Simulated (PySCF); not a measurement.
From one molecule to another.

First species: C5H10SSi.
Structure used (GFN2-xTB), in Å, numbered top down from 1:
```
atom  x, y, z in Å
C1     2.6279   -0.1330    0.7185
Si2    1.4369   -1.3126   -0.1802
C3     0.2680   -0.3523   -1.3175
C4    -0.8555    0.3098   -1.0046
C5    -1.4015    0.4727    0.3144
C6    -2.7790    1.0426    0.4067
S7    -0.5765    0.0911    1.6773
H8     2.2168    0.8662    0.8230
H9     2.8452   -0.5019    1.7155
H10    3.5690   -0.0543    0.1824
H11    0.7142   -2.2448    0.6848
H12    2.2252   -2.1303   -1.1247
H13    0.5312   -0.3718   -2.3674
H14   -1.4475    0.7667   -1.7934
H15   -3.1036    1.0990    1.4421
H16   -3.4772    0.4227   -0.1570
H17   -2.8006    2.0420   -0.0298
```

Second species: C5H10SSi.
Structure used (GFN2-xTB), in Å, numbered top down from 1:
```xyz
17
C5H10SSi angstrom
C      2.205    0.172    1.385
C      1.389    0.111    0.133
S      1.985    0.709   -1.268
C      0.045   -0.437    0.262
C     -0.683   -0.917   -1.004
C     -1.998   -0.113   -0.912
Si    -1.321    0.944    0.519
H      3.045    0.851    1.268
H      2.597   -0.823    1.608
H      1.592    0.486    2.230
H      0.008   -1.167    1.072
H     -0.835   -1.995   -1.013
H     -0.111   -0.640   -1.888
H     -2.251    0.406   -1.833
H     -2.849   -0.740   -0.649
H     -1.963    0.875    1.831
H     -0.861    2.290    0.198
```

Levels: PBE0/def2-SVPD for dipole moment, HOMO energy, LUMO energy, HOMO–LUMO gap, static isotropic polarisability and electronic spatial extent ⟨r²⟩ about the centre of nuclear charge; TDDFT PBE0/def2-SVPD for lowest singlet excitation; TDA PBE0/def2-SVPD for lowest triplet excitation (Tamm–Dancoff); GFN2-xTB for rotational constant A and rotational constant C. Geometries: GFN2-xTB. Each structure is a single optimised conformer of the isolated species, non-relativistic unless stated; the electronic structure was computed with PySCF and density fitting.

The conformers computed, where there is a choice (atom-mapped SMILES and torsion angles):
- `[CH3:1][SiH2:2]/[CH:3]=[CH:4]\[C:5]([CH3:6])=[S:7]`: C1–Si2–C3–C4 -81°, C3–C4–C5–C6 -170°
- `[CH3:1][C:2](=[S:3])[C@@H:4]1[CH2:5][CH2:6][SiH2:7]1`: C1–C2–C4–C5 -162°

(1) Which of the two has the higher ⟨r²⟩, and by how much?

(2) Which of the two has the higher HOMO energy, and by how much?

(3) Which has the higher S1 energy?

(4) Which of the two has the higher rotational constant C, and by how much?

(5) Which has the higher LUMO energy?

(6) Which of the two has the higher T1 energy, and by how much?

(7) Which has the higher static isotropic polarisability?

(8) Which has the higher dipole moment?

Answers

(1) The first: 1305 bohr² against 1195 bohr², a difference of 110 bohr².

(2) The second: -6.06 eV against -6.45 eV, a difference of 0.39 eV.

(3) The second: 2.72 eV against 2.13 eV, a difference of 0.59 eV.

(4) The second: 1.093 GHz against 0.951 GHz, a difference of 0.142 GHz.

(5) The second: -1.66 eV against -2.77 eV, a difference of 1.11 eV.

(6) The second: 2.30 eV against 1.72 eV, a difference of 0.58 eV.

(7) The first: 111.0 au against 107.3 au, a difference of 3.7 au.

(8) The second: 3.49 D against 2.50 D, a difference of 0.99 D.

On the first: 1 of the 8 computed singlets lies in the visible range (750 to 380 nm, 1.65 to 3.26 eV), with an oscillator strength of 0.000. In atomic units the dipole is 0.98 e·bohr (1 au = 2.5417 D). GFN2-xTB frequencies show an imaginary mode (60i cm⁻¹), so this geometry is no minimum at that level.

On the second: 1 of the 8 computed singlets lies in the visible range (750 to 380 nm, 1.65 to 3.26 eV), with an oscillator strength of 0.000. The vertical singlet–triplet gap S1 − T1 is 0.42 eV (TDDFT singlet less Tamm–Dancoff triplet; S1: HOMO→LUMO, weight 0.99; T1: HOMO→LUMO, weight 0.98).

Run times: of two timed runs behind this (TDDFT PBE0/def2-SVPD; inputs of 17 atoms), the shorter needed 84 s of wall time and the longer 95 s, on one thread of Arm Neoverse N1. The hosts were shared, so the times are rough.
